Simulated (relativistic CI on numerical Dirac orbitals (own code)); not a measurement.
## Og CX: sensitivity of the levels to the model

Base calculation: Dirac-Coulomb-Breit CI, KLI orbitals optimised for each configuration, QED by a radiative potential, unscaled Slater integrals.

Configurations in the expansion (outside the closed core 1s2): 2s²2p⁵, 2s2p⁶, 2s²2p⁴3s, 2s²2p⁴3p, 2s²2p⁴3d, 2p⁶3s, 2s2p⁵3s, 2s²2p⁴4s, 2p⁶3p, 2s²2p³3s², 2s²2p⁴4p, 2s²2p⁴4d, 2p⁶3d, 2s2p⁵3p, 2s²2p⁴4f, 2s²2p³3s3p. Levels of other configurations are missing.

Variants: (1) P86 correlation estimate; (2) Breit term removed. Shifts of the energy above 2s²2p⁵ ²P°3/2, in eV, for the lowest level and the first level of each name with at least 55 % of one term (blank where a level changes its place among those of its configuration and J or its character, or is not in the variant):

```tsv
Level	Base	Δ(1)	Δ(2)
2s²2p⁵ ²P°3/2	0.0	0.0	0.0
2s²2p⁵ ²P°1/2	15013.3	0.0	+165.7
2s2p⁶ ²S1/2	15837.0	-0.1	+43.1
2s²2p⁴3s ⁴P5/2	19908.4	+1.1	+66.2
2s²2p⁴3s ²P3/2	19932.9	+1.1	+64.3
2s²2p⁴3s ²S1/2	20048.3	+1.1	+26.1
2s²2p⁴3p ²P°1/2	20282.7	+1.1	-7.0
2s²2p⁴3p ⁴D°7/2	24460.3	+1.1	+80.1
2s²2p⁴3d ²D3/2	24856.3	+1.1	+39.5
2s²2p⁴3d ⁴F9/2	25463.7	+1.1	+97.5
2s²2p⁴3d ²P1/2	25493.9	+1.1	+85.6
2s²2p⁴4s ⁴P5/2	31351.9	+1.5	+86.0
2s²2p⁴4s ²P3/2	31359.8	+1.5	+84.9
2s²2p⁴4s ²S1/2	31486.9	+1.5	+45.6
```

At this charge energies of transitions that change n are usually good to better than 1 %, and those within a shell (Δn = 0) to a few per cent.

Ionisation energy from the two ground configurations alone: base 44203.4 eV; Breit term removed 44307.2 eV.

LS names give the leading component of a level, which can be under half, so a name can repeat, a term be missing and a line seem to break the LS rules.

Timing: 3 timed runs behind this needed 0.32 to 0.73 s of wall time each, on one thread (processor not recorded).
